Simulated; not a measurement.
Reactions of `N=[C](N)[GeH3]`.

Computed with an electronic-structure code on PBE0-D4/def2-TZVP structures; ΔE is electronic, products minus reactants. CCSD(T)/CBS adds triple-zeta CCSD(T) − MP2 to the extrapolated MP2 energy (def2 sets, frozen cores). This one scheme is used for every species, atoms too. DFT in def2-TZVPP. No spin–orbit coupling; open shells (•) take unrestricted orbitals. Spin–orbit coupling would lower the free atoms: a little for C; clearly for Ge. For Br, Ge, Se outer-core shells are correlated without core-valence functions, so the limit isn't a true one: a few kJ/mol of doubt a bond, and 10 to 20 or more in all where bonds break to atoms. Scalar relativity is left out up to krypton. One conformer a species, not always the lowest.

| reaction | CCSD(T)/CBS(def2) (kJ/mol) |
| --- | --- |
| `N=[C](N)[GeH3]` + `C[SiH2]N[SiH3]` → `C[SiH2][NH][GeH3]` + `N=C(N)[SiH3]` | 39 |
| `N=[C](N)[GeH3]` + `[SiH3][SeH]` → `N=C(N)[Se][SiH3]` + GeH₄ | -1 |
| `N=[C](N)[GeH3]` → C• + Ge• + 6 H• + 2 N• | ? |
| `N=[C](N)[GeH3]` + H₂O → `N=[C](O)[GeH3]` + NH₃ | ? |
| `N=[C](N)[GeH3]` + H₂S → `N=[C](S)[GeH3]` + NH₃ | 4 |
| `N=[C](N)[GeH3]` + `[SiH3]CCBr` → `[SiH3]C[CH2][GeH3]` + `N=C(N)Br` | -2 |
| `N=[C](N)[GeH3]` + CH₃SH → `CSC(=N)N` + GeH₄ | -5 |
| `N=[C](N)[GeH3]` + `CC([SiH3])=S` → `[SiH3][C](=S)[GeH3]` + `CC(=N)N` | -13 |

(1) Fill in the missing values. (Estimate.)

Largest T1 diagnostic: 0.016, for `CC([SiH3])=S`.

Answers

(1) The calculation gave: `N=[C](N)[GeH3]` → C• + Ge• + 6 H• + 2 N•: +3346.7 kJ/mol; `N=[C](N)[GeH3]` + H₂O → `N=[C](O)[GeH3]` + NH₃: -5.1 kJ/mol.

Wall-clock times of runs on species here (3 to 14 atoms): PBE0-D4/def2-TZVPP single point (20 runs), 0.2 to 14 s each on 2 to 4 threads, plus one NVIDIA H100 GPU for one of the runs; CCSD(T)/def2-TZVPP single point (20 runs), 0.3 s to 7 min each on 2 to 4 threads, plus one NVIDIA H100 GPU for one of the runs. They ran on various AMD EPYC, Arm Neoverse and Intel Xeon processors (where recorded). Some hosts and some GPUs were shared, so the times are rough. The program was a development build.
